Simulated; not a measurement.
Results of a calculation; reference values are marked as such.
Species: Lr76+. Configuration: [Ar] 3d9.

Code: a radial shooting solver on a logarithmic mesh with Libxc functionals. Model: Dirac Kohn-Sham, B86b exchange with PBE correlation, spin-unpolarised, spherical densities, finite nucleus; open shells are shared between the two j in proportion to 2j + 1; Fermi nuclear charge, rms radius 5.95 fm (estimated from 0.836 A^(1/3) + 0.57 fm).

Energy parts (eV):
total: -863950.96
kinetic: 1176258.93
electron-nucleus: -2141054.06
Hartree: 111034.23
exchange-correlation: -10190.05

Orbitals (lengths in bohr, moments of r in powers of bohr):
[
 {"orbital": "1s1/2", "occ.": "2", "eigenvalue (eV)": "-158986.6", "<r^2>": "0.0001870", "<r^4>": "1.046e-07"},
 {"orbital": "2s1/2", "occ.": "2", "eigenvalue (eV)": "-35515.34", "<r^2>": "0.002682", "<r^4>": "0.00001312"},
 {"orbital": "2p1/2", "occ.": "2", "eigenvalue (eV)": "-34657.82", "<r^2>": "0.001786", "<r^4>": "7.144e-06"},
 {"orbital": "2p3/2", "occ.": "4", "eigenvalue (eV)": "-27776.47", "<r^2>": "0.002922", "<r^4>": "0.00001678"},
 {"orbital": "3s1/2", "occ.": "2", "eigenvalue (eV)": "-13033.15", "<r^2>": "0.01678", "<r^4>": "0.0004256"},
 {"orbital": "3p1/2", "occ.": "2", "eigenvalue (eV)": "-12650.87", "<r^2>": "0.01477", "<r^4>": "0.0003470"},
 {"orbital": "3p3/2", "occ.": "4", "eigenvalue (eV)": "-10925.73", "<r^2>": "0.02003", "<r^4>": "0.0006176"},
 {"orbital": "3d3/2", "occ.": "3.6", "eigenvalue (eV)": "-10361.50", "<r^2>": "0.01463", "<r^4>": "0.0003657"},
 {"orbital": "3d5/2", "occ.": "5.4", "eigenvalue (eV)": "-10028.74", "<r^2>": "0.01597", "<r^4>": "0.0004268"},
 {"orbital": "4s1/2", "occ.": "0", "eigenvalue (eV)": "-6586.005", "<r^2>": "0.06317", "<r^4>": "0.005551"},
 {"orbital": "4p1/2", "occ.": "0", "eigenvalue (eV)": "-6416.840", "<r^2>": "0.06037", "<r^4>": "0.005167"},
 {"orbital": "4p3/2", "occ.": "0", "eigenvalue (eV)": "-5783.686", "<r^2>": "0.07478", "<r^4>": "0.007833"}
]

The highest occupied level is 3d5/2 at -10028.7 eV. For comparison, the ionisation energy in NIST's Atomic Spectra Database is 10110 eV (theoretical). In exact Kohn-Sham theory the highest level is minus the ionisation energy, but local and semilocal functionals leave it too shallow, through self-interaction and a potential that decays too fast; potentials with the right tail come closer. Summed over all electrons, <r^2> = 0.3031 bohr^2, which gives a Langevin (diamagnetic) susceptibility term of -0.24 x 10^-6 cm^3/mol. The density falls to 0.001 e/bohr^3 at r = 0.45 bohr. The electron density at the nucleus is 1.555e+07 e/bohr^3.

Beside tabulated values, note that spin-unpolarised runs miss the spin-polarisation part of the exchange energy of open shells.

Run time: the calculation behind this took 0.06 s of wall time on one thread (processor not recorded).
